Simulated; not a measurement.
Ds, configuration [Rn] 5f14 6d9 7s1 (a chosen configuration; the ground configuration is not known). Method: scalar-relativistic Kohn-Sham, LDA (Slater exchange, Perdew-Wang correlation), spin-polarised, spherical densities, point nucleus; open shells are filled with parallel spins first (spin-orbit coupling, left out, can overturn this in heavy ions); computed with a radial shooting solver on a logarithmic mesh with Libxc functionals.

Normalised radial functions P(r) = r R(r), r in bohr:

r	7s up	6d up	6d down
0.000542	0.0352	0.0000	0.0000
0.0006361	0.0381	0.0000	0.0000
0.0007524	0.0414	0.0000	0.0000
0.0008901	0.0447	0.0000	0.0000
0.001053	0.0481	0.0000	0.0000
0.001236	0.0513	0.0000	0.0000
0.001462	0.0545	0.0001	0.0001
0.001729	0.0575	0.0001	0.0001
0.002045	0.0601	0.0001	0.0001
0.0024	0.0619	0.0002	0.0002
0.002839	0.0630	0.0003	0.0003
0.003359	0.0628	0.0005	0.0005
0.003973	0.0610	0.0008	0.0008
0.004662	0.0574	0.0012	0.0012
0.005515	0.0513	0.0018	0.0018
0.006524	0.0424	0.0028	0.0028
0.007718	0.0302	0.0042	0.0043
0.009057	0.0157	0.0063	0.0063
0.01071	-0.0026	0.0094	0.0095
0.01267	-0.0232	0.0140	0.0141
0.01499	-0.0447	0.0205	0.0206
0.01759	-0.0642	0.0292	0.0294
0.02081	-0.0804	0.0417	0.0419
0.02462	-0.0888	0.0582	0.0585
0.02912	-0.0853	0.0792	0.0796
0.03418	-0.0682	0.1033	0.1038
0.04043	-0.0347	0.1315	0.1322
0.04782	0.0119	0.1597	0.1605
0.05657	0.0633	0.1823	0.1832
0.06639	0.1045	0.1914	0.1924
0.07853	0.1238	0.1791	0.1801
0.0929	0.1048	0.1361	0.1368
0.1099	0.0438	0.0593	0.0596
0.129	-0.0409	-0.0391	-0.0393
0.1526	-0.1268	-0.1493	-0.1501
0.1805	-0.1679	-0.2342	-0.2355
0.2135	-0.1321	-0.2568	-0.2582
0.2505	-0.0269	-0.1971	-0.1980
0.2963	0.1161	-0.0511	-0.0513
0.3506	0.2188	0.1412	0.1420
0.4147	0.2137	0.3106	0.3123
0.4866	0.0921	0.3828	0.3847
0.5757	-0.1086	0.3217	0.3230
0.681	-0.2871	0.1260	0.1259
0.8056	-0.3498	-0.1510	-0.1529
0.9453	-0.2638	-0.4214	-0.4245
1.118	-0.0447	-0.6469	-0.6503
1.323	0.2342	-0.7742	-0.7763
1.565	0.4888	-0.7978	-0.7974
1.836	0.6521	-0.7424	-0.7395
2.172	0.7161	-0.6325	-0.6282
2.57	0.6785	-0.4998	-0.4962
3.04	0.5691	-0.3677	-0.3666
3.567	0.4328	-0.2564	-0.2582
4.22	0.2897	-0.1622	-0.1664
4.992	0.1711	-0.0937	-0.0987
5.905	0.0880	-0.0487	-0.0532
6.929	0.0405	-0.0233	-0.0265
8.197	0.0151	-0.0094	-0.0113
9.697	0.0046	-0.0032	-0.0041
11.47	0.0011	-0.0009	-0.0013
13.46	0.0002	-0.0002	-0.0003
15.92	0.0000	0.0000	-0.0001

7s up: eigenvalue -8.752 eV, 6 radial nodes at r = 0.0105, 0.0460, 0.120, 0.259, 0.527, 1.15 bohr, <r> = 2.61 bohr, 90 % of the charge inside 3.85 bohr. 6d up: eigenvalue -6.273 eV, 3 radial nodes at r = 0.121, 0.310, 0.738 bohr, <r> = 1.94 bohr, 90 % of the charge inside 3.02 bohr. 6d down: eigenvalue -5.480 eV, 3 radial nodes at r = 0.121, 0.310, 0.737 bohr, <r> = 1.95 bohr, 90 % of the charge inside 3.04 bohr.

Time and hardware: the calculation behind this took 0.57 s on one thread (processor not recorded).
